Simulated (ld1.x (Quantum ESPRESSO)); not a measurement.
## Po (Z = 84) TM: all-electron and pseudo phase curves

* Element: polonium (Po)
* Generator: ld1.x (Quantum ESPRESSO) 7.5
* Type: norm-conserving Troullier–Martins (Kleinman–Bylander form)
* Functional: LDA (PZ)
* Relativity: fully relativistic
* Frozen core: [Xe] 4f14 5d10
* Valence charge: 6
* Reference configuration: 6s2 6p3 (charge +1)
* Partial waves: 6s (bound): rc 1.45 bohr; 6p (bound): rc 1.75 bohr; 6d channel at -0.05 Ry: rc 1.65 bohr
* Local potential: all-electron potential smoothed inside 1.55 bohr (lloc = -2)
* Core correction: Bessel-smoothed model core inside 0.65 bohr

Open shells are filled in proportion to 2j + 1 (rel_dist='average').

The phase is arctan(r·u′/u) with u = r·R(r), unwrapped; energies in Ry, scanned from -4 to 5 Ry. A pole is an energy at which the radial function vanishes at the test radius. The pseudo phase is shifted by a multiple of π to meet the all-electron one at the reference energy, and phase errors are pseudo minus all-electron; the curves can meet again beyond the range given. Levels narrower than the energy grid can be missing from the lists of poles. Where the grid stepped over a known ghost or core level, its pole and its step of π were put in at the level’s energy. n/a: not evaluated, since a narrow level or a reset projector energy made the automatic matching unsafe.

```
channel  radius (bohr)  reference energy (Ry)  poles, all-electron       poles, pseudo  unbroken range about the reference energy with phases within 0.05 rad  phase error 1 Ry above the reference energy (rad)
      s           1.89                  -1.85                 3.08                4.28                                                                    n/a                                                n/a
   p1/2           1.89                  -1.13                 none                1.76                                                             below -0.2                                             -0.059
   p3/2           1.89                  -0.92                 none                0.69                                                             below -0.4                                             -0.381
   d3/2           1.89                  -0.05                -2.54         -3.84, 2.81                                                            -1.9 to 1.0                                             -0.042
   d5/2           1.89                  -0.05                -2.18  -3.19, -1.76, 2.62                                                            -1.7 to 1.0                                             -0.045
```

Note: ghost states, extra bound levels that the all-electron valence spectrum of the same l lacks: d3/2 at -62.1 eV, d5/2 at -23.9 eV, s at -21.8 eV. A true bound ghost makes a file unfit for plane-wave use.

Phases in the d5/2 channel:

```
E (Ry)  all-electron  pseudo
 -4.00         0.919   1.776
 -3.76         0.689   1.686
 -3.52         0.191   1.626
 -3.28        -0.593   1.584
 -3.04        -1.102   1.551
 -2.80        -1.337   1.525
 -2.56        -1.462   1.504
 -2.32        -1.539   1.485
 -2.08        -1.591   1.469
 -1.84        -1.631   1.453
 -1.60        -1.662  -1.703
 -1.36        -1.689  -1.716
 -1.12        -1.712  -1.730
 -0.88        -1.733  -1.744
 -0.64        -1.753  -1.759
 -0.40        -1.772  -1.774
 -0.16        -1.791  -1.792
  0.08        -1.811  -1.811
  0.32        -1.831  -1.835
  0.56        -1.853  -1.864
  0.80        -1.876  -1.904
  1.04        -1.902  -1.962
  1.28        -1.931  -2.062
  1.52        -1.964  -2.279
  1.76        -2.002  -2.955
  2.00        -2.046  -4.093
  2.24        -2.100  -4.506
  2.48        -2.166  -4.660
  2.72        -2.248  -4.741
  2.96        -2.352  -4.794
  3.20        -2.486  -4.833
  3.44        -2.659  -4.866
  3.68        -2.875  -4.894
  3.92        -3.127  -4.921
  4.16        -3.389  -4.948
  4.40        -3.628  -4.974
  4.64        -3.827  -5.003
  4.88        -3.983  -5.033
```

The phases are scanned on a grid, which can step over a narrow ghost, so a range of agreement may be shorter than given.

Cost: the run behind this took 3 s on one thread (processor not recorded).
